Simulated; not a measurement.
Computed with an electronic-structure code on PBE0-D4/def2-TZVP structures; ΔE is electronic, products minus reactants. CBS: MP2 limit from def2 TZ/QZ plus the TZ coupled-cluster correction, frozen cores. This one scheme is used for every species. Functionals use def2-TZVPP. B3LYP here is the variant with VWN-RPA as its local correlation; programs differ in this. For Br, Ge outer-core shells are correlated without core-valence functions, which leaves a few kJ/mol of doubt a bond. Scalar relativity is left out up to krypton. Each species was taken in one conformer, which may not be the lowest.

`C=[C](N)[GeH3]` + HBr → `C=[C]([GeH3])Br` + NH₃  (substitution at a C–N bond)

`C=[C](N)[GeH3]`:

Z-matrix (Å, degrees):
```
Ge
C 1 1.951
H 1 1.538 2 110.7
H 1 1.533 2 109.0 3 121.4
H 1 1.542 2 109.2 3 -118.6
N 2 1.385 1 115.9 3 65.4
C 2 1.337 1 119.7 3 -109.7
H 6 1.010 2 115.6 1 170.2
H 6 1.007 2 116.5 1 34.9
H 7 1.081 2 121.2 1 -0.7
H 7 1.088 2 121.7 1 178.4
```

HBr:

Cartesian coordinates in Å:
```
Br -0.392 0.510 0.301
H 0.392 -0.510 -0.301
```

`C=[C]([GeH3])Br`:

Z-matrix (Å, degrees):
```
Ge
C 1 1.947
H 1 1.534 2 109.1
H 1 1.534 2 109.1 3 -119.8
H 1 1.537 2 107.7 3 120.1
Br 2 1.901 1 114.9 3 60.0
C 2 1.324 1 125.2 3 -120.0
H 7 1.085 2 122.8 1 180.0
H 7 1.086 2 119.6 1 -0.0
```

NH₃:

Cartesian coordinates in Å:
```
N 0.187 -0.099 -0.186
H 0.512 -0.209 0.766
H 0.004 0.887 -0.326
H -0.703 -0.578 -0.254
```

```csv
level,ΔE (kcal/mol),difference from CCSD(T)/CBS
PBE-D4,1.3,2.4
r2SCAN-D4,1.3,2.4
PBE0-D4,1.6,2.7
B3LYP-D4,1.0,2.1
ωB97X-V,1.1,2.2
ωB97M-V,0.8,1.9
B2PLYP,0.1,1.2
PBE,1.5,2.6
r2SCAN,1.3,2.4
PBE0,1.8,2.9
B3LYP,1.4,2.5
HF/def2-TZVPP,1.3,2.4
MP2/def2-TZVPP,-2.0,-0.9
SCS-MP2/def2-TZVPP,-1.9,-0.8
CCSD/def2-TZVPP,-0.5,0.6
CCSD(T)/def2-TZVPP,-1.0,0.1
HF/def2-QZVPP,1.3,2.4
MP2/def2-QZVPP,-2.1,-1.0
SCS-MP2/def2-QZVPP,-2.0,-0.9
HF/CBS(def2),1.4,2.5
MP2/CBS(def2),-2.2,-1.1
CCSD/CBS(def2),-0.7,0.4
CCSD(T)/CBS,-1.1,0
```

Largest T1 diagnostic among the species: 0.012.

In def2-TZVPP, CCSD(T) changes the Hartree–Fock value by −2.3 kcal/mol (the triples alone add −0.4 kcal/mol) and MP2 changes it by −3.3 kcal/mol.

CCSD(T)/CBS has its own doubt, a few kJ/mol and more with outer-core shells, so smaller differences from it don't rank the levels.

Wall times of runs on species here (2 to 11 atoms): PBE0-D4/def2-TZVPP single point (4 runs), 0.46 to 3.7 s each; B97M-V/def2-TZVPP single point (3 runs), 1.2 to 4.4 s each; r2SCAN-D4/def2-TZVPP single point (4 runs), 1.1 to 5.5 s each; PBE0-D4/def2-TZVP vibrational analysis (3 runs), 3.5 to 93 s each; PBE0-D4/def2-TZVP relaxation (4 runs), 2.4 to 68 s each; CCSD(T)/def2-TZVPP single point (4 runs), 0.89 s to 3.3 min each. They ran on 2 to 4 threads of various AMD EPYC and Arm Neoverse processors. The hosts were shared with other jobs. The program was a development build.
